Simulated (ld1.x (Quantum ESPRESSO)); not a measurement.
LDA (PZ) RRKJ dataset for Fe, non-relativistic all-electron reference.

```json
{
 "Element": "iron (Fe)",
 "Generator": "ld1.x (Quantum ESPRESSO) 7.5",
 "Type": "norm-conserving RRKJ (Kleinman–Bylander form)",
 "Functional": "LDA (PZ)",
 "Relativity": "non-relativistic",
 "Frozen core": "[Ne] 3s2",
 "Valence charge": "14",
 "Reference configuration": "3p6 3d6 4s1.75 4p0.25",
 "Partial waves": "4s (bound): rc 2.20 bohr; 3d (bound): rc 1.35 bohr; 3p (bound): rc 0.95 bohr",
 "Local potential": "the p channel",
 "Core correction": "Bessel-smoothed model core inside 0.60 bohr",
 "rho0": "0.02"
}
```

Occupied shells without a wave of their own: 4p. They enter only through the test configuration that unscreens the potential, and ld1.x also counts them in the model core charge.

All-electron outer shells of the reference configuration (LDA (PZ), non-relativistic, ld1.x):

```
shell  level (eV)  outermost node (bohr)  outermost maximum (bohr)
   3s      -91.89                   0.33                      0.71
   3p      -59.96                   0.30                      0.72
   3d       -8.46                      –                      0.71
   4s       -5.68                   1.02                      2.41
   4p       -1.69                   1.11                      3.25
```

Results:

```json
{
 "Cutoffs needed": "120 Ry and 180 Ry (the cutoffs (Ry, on a coarse ladder) from which the occupation-weighted sum of valence levels, in a spherical-Bessel basis at the reference potential, stays within 10 and 1 mRy of its value at 400 Ry)",
 "Ghost test": "ghost state, extra bound levels that the all-electron valence spectrum of the same l lacks: s at -67.1 eV; a true bound ghost makes a file unfit for plane-wave use (spherical-Bessel basis up to 400 Ry, 20 bohr box)",
 "Largest excitation error": "-240 meV (all-electron minus pseudo) for 3p5 3d6 4s2 4p0, out of 7 test configurations"
}
```

Note: ghost state, extra bound levels that the all-electron valence spectrum of the same l lacks: s at -67.1 eV. A true bound ghost makes a file unfit for plane-wave use. ld1.x takes every shell without a wave as core, so the model core holds the 4p electrons as well and exchange and correlation see them twice. This cancels in the reference configuration, but the file is broken for other ones, and its errors say nothing about a proper core correction.

Generation and tests took about 4.3 s on one core of a shared server CPU.
